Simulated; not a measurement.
Values are calculated unless marked as measured or tabulated.
Species: the meitnerium anion Mt0.25-. Configuration: [Rn] 5f14 7s2 6d(up 4, down 3.25) (fractional occupations, a model configuration). Level of theory: scalar-relativistic Kohn-Sham, PBEsol, spin-polarised, spherical densities, finite nucleus; Fermi nuclear charge, rms radius 6.02 fm (estimated from 0.836 A^(1/3) + 0.57 fm) (a radial shooting solver on a logarithmic mesh with Libxc functionals).

Local quantities along the radius. ELF = 1/(1 + alpha^2) is the electron localisation function; alpha = (tau - tau_W)/tau_unif compares the Pauli kinetic energy density with that of the uniform gas (summed over spins); r v_xc is r times the local exchange-correlation potential of spin up (hartree bohr); 4 pi r^2 rho is in e/bohr; -r V(r) is the screened charge that the Kohn-Sham potential of spin up presents (atomic units). tau is taken from the large components.

r (bohr)	ELF	alpha	r v_xc	4 pi r^2 rho	-r V(r)
0.001012	1.000	0.01848	-0.1913	58.21	108.2
0.001187	1.000	0.02113	-0.2081	68.19	108.0
0.001382	0.999	0.02428	-0.2258	78.69	107.8
0.001622	0.999	0.02851	-0.2460	90.72	107.6
0.001888	0.999	0.03372	-0.2669	102.9	107.4
0.002216	0.998	0.04099	-0.2903	116.2	107.1
0.0026	0.997	0.05090	-0.3149	129.5	106.7
0.003027	0.996	0.06394	-0.3390	141.6	106.4
0.003552	0.993	0.08348	-0.3648	152.9	105.9
0.004135	0.988	0.1106	-0.3889	161.5	105.5
0.004853	0.977	0.1534	-0.4133	167.4	104.9
0.005695	0.954	0.2198	-0.4356	169.5	104.2
0.00663	0.908	0.3181	-0.4543	167.7	103.5
0.00778	0.814	0.4782	-0.4708	162.2	102.7
0.009057	0.670	0.7023	-0.4837	154.9	101.7
0.01063	0.496	1.007	-0.4958	147.3	100.6
0.01247	0.372	1.299	-0.5104	143.1	99.37
0.01452	0.334	1.412	-0.5345	145.2	98.04
0.01704	0.381	1.276	-0.5803	155.9	96.47
0.01984	0.494	1.011	-0.6430	173.9	94.81
0.02328	0.634	0.7596	-0.7175	197.1	92.86
0.02732	0.728	0.6106	-0.7873	217.3	90.68
0.0318	0.753	0.5723	-0.8398	226.3	88.38
0.03732	0.702	0.6509	-0.8737	220.5	85.72
0.04345	0.570	0.8683	-0.8851	203.5	82.95
0.05099	0.405	1.212	-0.8884	184.8	79.77
0.05983	0.350	1.364	-0.9194	179.4	76.32
0.06965	0.441	1.127	-1.007	192.4	72.83
0.08174	0.607	0.8050	-1.125	214.9	68.91
0.09592	0.695	0.6631	-1.213	224.6	64.74
0.1117	0.650	0.7335	-1.238	208.5	60.58
0.131	0.467	1.068	-1.210	174.7	56.04
0.1526	0.336	1.405	-1.194	152.6	51.59
0.179	0.424	1.167	-1.298	156.3	46.89
0.2101	0.625	0.7739	-1.442	171.7	42.17
0.2446	0.706	0.6458	-1.516	167.5	37.76
0.287	0.626	0.7727	-1.472	133.1	33.29
0.3341	0.404	1.215	-1.346	93.22	29.22
0.3921	0.293	1.552	-1.273	70.33	25.14
0.4601	0.471	1.060	-1.385	68.61	21.34
0.5357	0.633	0.7614	-1.485	69.65	17.91
0.6286	0.626	0.7723	-1.508	61.63	14.58
0.7318	0.536	0.9303	-1.456	48.08	11.79
0.8588	0.459	1.086	-1.380	34.88	9.294
1.008	0.461	1.082	-1.326	25.49	7.236
1.173	0.499	1.001	-1.285	19.03	5.633
1.377	0.506	0.9882	-1.232	13.64	4.260
1.603	0.469	1.064	-1.169	9.639	3.218
1.881	0.430	1.151	-1.104	6.602	2.365
2.207	0.421	1.172	-1.044	4.490	1.727
2.57	0.425	1.164	-0.9804	3.022	1.279
3.016	0.402	1.220	-0.8942	1.853	0.9291
3.511	0.331	1.421	-0.7829	1.048	0.6703
4.12	0.213	1.921	-0.6328	0.5002	0.4390
4.835	0.099	3.024	-0.4940	0.2033	0.2638
5.628	0.033	5.373	-0.4108	0.07378	0.1671
6.605	0.007	11.58	-0.3341	0.02105	0.08566
7.689	0.001	28.47	-0.2428	0.005202	-0.006889
9.023	0.000	88.87	-0.1499	0.0009342	-0.1000

On this mesh the ELF has minima near r = 0.015, 0.060, 0.15, 0.39 bohr, which separate the shells, and maxima near 0.032 (0.75), 0.096 (0.69), 0.24 (0.71), 0.54 (0.63), 1.4 (0.51), 2.6 (0.42).

Self-consistent cycle (total energy in hartree, residual of the potential): 1: -43580.31746, 2e+01; 2: -43583.43766, 1e+01; 3: -43580.67322, 2e+00; 4: -43579.66392, 2e-01; 5: -43579.65753, 5e-02; 6: -43579.66274, 8e-03; 7: -43579.66376, 9e-03; 8: -43579.66374, 1e-03; 9: -43579.66376, 3e-04; 10: -43579.66376, 3e-05; 11: -43579.66376, 8e-06; 12: -43579.66376, 2e-07; 13: -43579.66376, 6e-08; 14: -43579.66376, 5e-09.

Time and hardware: the run behind this took 0.51 s of wall time on one thread of Arm Neoverse N1. The host was shared with other jobs, which can slow a run.
